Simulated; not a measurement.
Coupled-cluster diagnostics for Pd(PH3)2 (P2PdH6).

Geometry of the singlet (PBE0-D4/def2-SVP):

Cartesian coordinates in Å:
```
Pd -0.005 0.012 -0.022
P -1.389 1.433 1.065
H -0.893 2.307 2.073
H -2.488 0.941 1.825
H -2.130 2.425 0.363
P 1.387 -1.428 -1.073
H 2.449 -0.958 -1.897
H 0.891 -2.383 -2.005
H 2.178 -2.349 -0.328
```

In the def2 sets Pd takes a core potential; there is no spin–orbit coupling. Correlated methods freeze 10 core orbitals; core or outer-core shells of Pd are correlated, in sets that lack core-valence functions.

(1) Estimate the CCSD(T) correlation energy, the shares of MP2 and (T), T1 and the reference's ⟨S²⟩ for: charge 0, singlet, own geometry in def2-TZVPP; and the rough time on 4 threads of Arm Neoverse V1 on a shared host.

## Answers

(1) 
```
                          state       basis  correlation (eV)  MP2 share (%)  (T) share (%)     T1  ⟨S²⟩ (pure)  wall time
charge 0, singlet, own geometry  def2-TZVPP           -30.082           97.6            4.2  0.016  0.00 (0.00)      6 min
```
Customary marks for T1 are 0.02 (closed shells), 0.045 (open shells) and about 0.05 (3d metals). T1 stays under 0.02 throughout.
